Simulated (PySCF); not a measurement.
Compound: Sn(SnH3)4.
Z-matrix (Å and degrees, PBE0-D3(BJ)/def2-SVP geometry), rows numbered from 1:
```
Sn
Sn  1  2.7888
Sn  1  2.7913  2  109.76
Sn  1  2.7912  2  109.22  3  -120.17
Sn  1  2.7909  2  109.00  3   119.57
H   2  1.7160  1  110.82  3    14.29
H   2  1.7166  1  110.17  3   134.26
H   2  1.7160  1  110.38  3  -105.97
H   3  1.7161  1  110.70  2    -4.96
H   3  1.7162  1  110.47  2   115.20
H   3  1.7165  1  110.44  2  -124.88
H   4  1.7157  1  110.59  2   116.46
H   4  1.7161  1  110.00  2    -3.25
H   4  1.7148  1  110.54  2  -123.21
H   5  1.7161  1  110.57  2   127.61
H   5  1.7161  1  110.35  2     7.65
H   5  1.7158  1  110.54  2  -112.34
```

The closed-shell ground state was solved at several levels (PySCF, density fitting, gas phase). Atoms past krypton carry effective core potentials; spin–orbit coupling is left out.

```csv
level,basis functions,total energy (Eh),HOMO (eV),LUMO (eV),gap (eV),dipole (D)
PBE0/def2-SVPD,256,-1078.6868,-7.31,-1.39,5.92,0.03
PBE0/pcSseg-1 (def2-TZVP on Sn),310,-1078.7172,-7.31,-1.37,5.94,0.03
```

Task: Estimate the row for KT2/pcSseg-1 (def2-TZVP on Sn), a basis of 310 functions; the other rows only guide the guess.

Result: Total energy -1085.0856 Eh, HOMO -6.49 eV, LUMO -2.21 eV, gap 4.28 eV, dipole 0.03 D.

Task: Over all these levels, which gives the widest orbital gap and which the narrowest?

Result: PBE0/pcSseg-1 (def2-TZVP on Sn) (global hybrid, 25 % exact exchange) has the widest, 5.94 eV, and KT2/pcSseg-1 (def2-TZVP on Sn) (GGA) the narrowest, 4.28 eV. The two share the basis. From the narrowest to the widest the HOMO moves by -0.82 eV and the LUMO by +0.84 eV.

Task: How far do the dipole and the HOMO energy spread over the levels?

Result: The dipole runs from 0.03 to 0.03 D (mean 0.03 D) and the HOMO from -7.31 to -6.49 eV.

Wall time of the runs with 17 atoms in the input: TDDFT PBE0/def2-SVPD, 4.2 min; PBE0/pcSseg-1 Sn:def2-TZVP NMR shielding, 4.3 min; KT2/pcSseg-1 Sn:def2-TZVP NMR shielding, 5.6 min. They ran on one thread of AMD EPYC. The times give a sense of scale, and aren't a controlled comparison. The hosts were shared with other jobs.
